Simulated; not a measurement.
I4Zr, singlet, geometry from GFN2-xTB (such geometries of metal compounds can be far from the true shape) (core potentials on I, Zr), with bond 2-1 at 1.5 times its length.

The program was given this input:
Input:
```yaml
crystal:
  periodic: [false, false, false]
  atoms:
    - {symbol: Zr, position_ang: [-0.00000000, 0.00000000, -0.00000000]}
    - {symbol: I, position_ang: [3.27818587, -0.97419718, -2.41685275]}
    - {symbol: I, position_ang: [0.86527892, 0.40345503, 2.62347539]}
    - {symbol: I, position_ang: [-1.19847694, 2.33403420, -0.95396228]}
    - {symbol: I, position_ang: [-1.85225923, -2.08802445, -0.05827794]}
basis:
  gaussian:
    orbitals: def2-SVP
hamiltonian:
  xc: b3lyp
scf: {lower_state_search: off}
magnetization: {spin_polarized: true}
```

Question: What number of basis functions does B3LYP/def2-SVP give?

Answer: 135

Question: What is the computed total energy (B3LYP/def2-SVP)?

Answer: -1238.4139 Eh. This is the closed-shell solution (S² = 0). Its stability was not checked, and with a bond this stretched a broken-symmetry state may lie lower.
